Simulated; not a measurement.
Program: an electronic-structure code. Geometries: PBE0-D4/def2-TZVP. ΔE: electronic, gas phase. CBS: MP2 limit from def2 TZ/QZ plus the TZ coupled-cluster correction, frozen cores. DFT in def2-TZVPP. B3LYP here is the variant with VWN-RPA as its local correlation; programs differ in this. HSE06 is defined as in plane-wave codes. One conformer a species, not always the lowest.

Reaction (isomerisation): `CCB(C)O` → `[BH3-][O+]=C(C)C`

**Question.** Is it downhill or uphill in electronic energy at CCSD(T)/CBS, and by how much? (An estimate is asked.)

**Answer.** The program gave: Uphill: ΔE = +255.8 kJ/mol.

**Question.** What do these levels give: r2SCAN-D4, B97M-V, B3LYP-D4, r2SCAN0-D4, HSE06-D4, ωB97M-V, PBE, BLYP, HF/def2-TZVPP, CCSD/def2-TZVPP, SCS-MP2/def2-QZVPP, MP2/CBS(def2)? (Estimate.)

**Answer.** The calculation gave: r2SCAN-D4 240.9, B97M-V 244.3, B3LYP-D4 238.3, r2SCAN0-D4 253.4, HSE06-D4 247.9, ωB97M-V 248.3, PBE 232.2, BLYP 226.4, HF/def2-TZVPP 255.6, CCSD/def2-TZVPP 255.5, SCS-MP2/def2-QZVPP 256.4, MP2/CBS(def2) 265.5 kJ/mol.

**Question.** What do rigid-rotor, harmonic-oscillator terms from PBE0-D4/def2-TZVP frequencies (298.15 K, 1 bar) make of the CCSD(T)/CBS value? (Estimate.)

**Answer.** Computed: ΔZPE = -13.3 kJ/mol, ΔH = +242.0 kJ/mol, ΔS = -12 J/(mol·K), ΔG = +245.5 kJ/mol.

Largest T1 diagnostic among the species: 0.015.

From r2SCAN to r2SCAN0 (25 % exact exchange), in def2-TZVPP and without D4, ΔE moves by +12.6 kJ/mol. Leaving LDA and LC-ωPBE aside and taking each functional with its dispersion term where it has one, the values, not all of them listed here, spread over 34.5 kJ/mol, from BLYP-D4 to PBE-QIDH. At CCSD(T), def2-SVP lies −12.3 kJ/mol from the extrapolated value and def2-TZVPP −6.4 kJ/mol.

Wall times of runs on species here (14 atoms): BLYP-D4/def2-TZVPP single point (2 runs), 2.4 to 11 s each; r2SCAN-D4/def2-TZVPP single point (2 runs), 5.5 to 15 s each; LC-wPBE/def2-TZVPP single point, 12 s; B97M-V/def2-TZVPP single point (2 runs), 9.5 to 25 s each; PBE0-D4/def2-TZVP relaxation (2 runs), 35 s to 2.1 min each; PBE0-D4/def2-TZVP vibrational analysis (2 runs), 3.1 to 8.9 min each. They ran on 4 threads of Arm Neoverse V2 or Intel Xeon at 2.5 GHz. The hosts were shared, so the times are rough. The program was a development build.
